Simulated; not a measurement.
`C[O][AlH][SH]` + `F[SiH2]C(F)[SiH3]` → `F[CH]([SiH3])[AlH][SH]` + `CO[SiH2]F`  (redistribution)

Program: an electronic-structure code. Geometries: PBE0-D4/def2-TZVP. ΔE: electronic, gas phase. CBS: MP2 limit from def2 TZ/QZ plus the TZ coupled-cluster correction, frozen cores. Functionals use def2-TZVPP. One conformer a species, not always the lowest.

```
             level  ΔE (kcal/mol)
         r2SCAN-D4            3.9
           PBE0-D4            3.7
           ωB97M-V            3.7
               PBE            3.8
            r2SCAN            3.9
    MP2/def2-TZVPP            4.0
SCS-MP2/def2-QZVPP            4.1
     MP2/CBS(def2)            3.8
```

Task: What does CCSD(T)/CBS give? (Best estimate.)

Result: the program gave: +3.7 kcal/mol. The listed levels differ from it by 0.2, 0.0, 0.0, 0.1, 0.2, 0.3, 0.4, 0.1 kcal/mol.

Largest T1 diagnostic among the species: 0.012.

CCSD(T)/CBS has its own doubt, a few kJ/mol and more with outer-core shells, so smaller differences from it don't rank the levels.

Wall-clock times of runs on species here: CCSD(T)/def2-TZVPP single point (4 runs), 25 s to 3.3 min each. They ran on 2 to 4 threads of Arm Neoverse V1 or Arm Neoverse V2 (where recorded). Some shared hosts; development build.
